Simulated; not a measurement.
An input meant for `CCCCCCCCP(=O)(O)O` (charge 0, singlet; atoms displaced at random, 0.15 Å in each coordinate).

```yaml
crystal:
  periodic: [false, false, false]
  atoms:
    - {symbol: C, position_ang: [3.781478, 0.676351, 1.559397]}
    - {symbol: C, position_ang: [3.809017, -0.245509, 0.462124]}
    - {symbol: C, position_ang: [2.942256, -0.098529, -0.760465]}
    - {symbol: C, position_ang: [1.395642, -0.106455, -0.319579]}
    - {symbol: C, position_ang: [0.354455, 0.257439, -1.286557]}
    - {symbol: C, position_ang: [-0.786735, 0.456937, -1.140826]}
    - {symbol: C, position_ang: [-1.706605, -0.469932, -0.896893]}
    - {symbol: C, position_ang: [-3.184802, -0.894017, -0.139740]}
    - {symbol: P, position_ang: [-3.673808, -0.399772, 0.901946]}
    - {symbol: O, position_ang: [-4.953555, -0.677137, 1.268252]}
    - {symbol: O, position_ang: [-2.736944, -0.510557, 2.101239]}
    - {symbol: O, position_ang: [-3.450940, 1.570258, 0.980037]}
    - {symbol: H, position_ang: [2.772051, 0.234870, 2.233688]}
    - {symbol: H, position_ang: [3.979205, 1.624814, 1.753282]}
    - {symbol: H, position_ang: [4.628951, 0.263890, 2.042963]}
    - {symbol: H, position_ang: [3.588709, -1.369997, 0.139936]}
    - {symbol: H, position_ang: [4.930506, -0.476797, -0.205238]}
    - {symbol: H, position_ang: [3.003268, -0.082753, -1.877004]}
    - {symbol: H, position_ang: [3.087404, 1.340652, -0.718200]}
    - {symbol: H, position_ang: [1.059310, -0.773791, -0.317063]}
    - {symbol: H, position_ang: [1.133660, 0.569129, 0.499277]}
    - {symbol: H, position_ang: [0.784423, 1.570112, -1.353847]}
    - {symbol: H, position_ang: [0.374840, -0.059955, -2.473257]}
    - {symbol: H, position_ang: [-1.273942, 1.435091, -0.017558]}
    - {symbol: H, position_ang: [-1.690342, 0.802321, -1.799401]}
    - {symbol: H, position_ang: [-1.239613, -1.201970, 0.104501]}
    - {symbol: H, position_ang: [-1.581492, -1.419531, -1.649082]}
    - {symbol: H, position_ang: [-3.692943, -1.794787, -0.448388]}
    - {symbol: H, position_ang: [-3.711760, -0.754848, -1.430818]}
    - {symbol: H, position_ang: [-3.062741, -0.827776, 3.010833]}
    - {symbol: H, position_ang: [-4.679263, 1.783070, 0.990948]}
basis:
  gaussian: {orbitals: 6-31G}
hamiltonian: {xc: {name: r2SCANh}, dispersion: d3bj}
scf: {lower_state_search: off}
relax: {f_tol: 0.001, max_steps: 2}
output: {forces: true}
```

```sh
$ dft run in.yaml --threads 4 --pin off --events-out ev --progress --plain --max-ram 6963MiB
```

It prints (some lines left out):

```
Warning: the engine holds no damping parameters fitted to this dispersion correction and functional, so the run takes those fitted to r2scanh beside the three-body term, which d3bj leaves out (hamiltonian.dispersion, under Limitations)
Functional definition: r2SCANh
2174 factors; integrals over basis functions are off by at most 2.0e-4 eV
mean field evaluation 1: about -23951.9885 eV, gradient 1.1e2 eV
mean field evaluation 2: about -23867.5492 eV, gradient 2.0e2 eV
mean field evaluation 4: about -23980.5175 eV, gradient 1.5e1 eV
mean field evaluation 8: about -23981.3190 eV, gradient 4.3e-1 eV
mean field evaluation 16: about -23981.3726 eV, gradient 1.8e-3 eV
mean field -23981.37263432 eV, -881.2991891530 hartree, gradient 4.6e-6 eV, S^2 0.000000; 0 other end points of the search recorded, 0 dependent functions left out
reference -23981.37264561 eV, -881.2991895680 hartree; 53, 53 occupied and 97, 97 virtual orbitals, 2174 factors
relax step   1: F+E_penalty+E_count = -23981.66435285 eV  Δ(F+E_penalty+E_count) = +0.000e0 eV  max|allowed force component| = 5.033e1 eV/Å  Δτ_max = 0.0000 Å  (21 SCF iters, accepted)
2174 factors; integrals over basis functions are off by at most 1.7e-4 eV
mean field evaluation 32: about -24009.1439 eV, gradient 4.0e-6 eV
mean field -24009.14388532 eV, -882.3197638032 hartree, gradient 4.0e-6 eV, S^2 0.000000; 0 other end points of the search recorded, 0 dependent functions left out
reference -24009.14389668 eV, -882.3197642208 hartree; 53, 53 occupied and 97, 97 virtual orbitals, 2174 factors
relax step   2: F+E_penalty+E_count = -24009.41182873 eV  Δ(F+E_penalty+E_count) = -2.775e1 eV  max|allowed force component| = 2.108e1 eV/Å  Δτ_max = 0.1934 Å  (25 SCF iters, accepted)
Error: geometry relaxation did not converge after 2 steps: max|allowed force component| = 2.11e1 eV/Å (threshold 1.0e-3). Raise `relax.max_steps` over both its present limit and 2, loosen `relax.f_tol`, or start from a geometry closer to equilibrium. Where this run's directory can be resumed (`checkpoint.write`), a resume goes on for up to `relax.max_steps` more
```

In this input the relaxation is allowed too few steps for its threshold. The SCF steps converged, but the relaxation ran out of steps.

The run behind this (31 atoms in its input) lasted 16 s of wall time on 4 threads of Arm Neoverse V2. The host was shared with other jobs. The program was a development build.
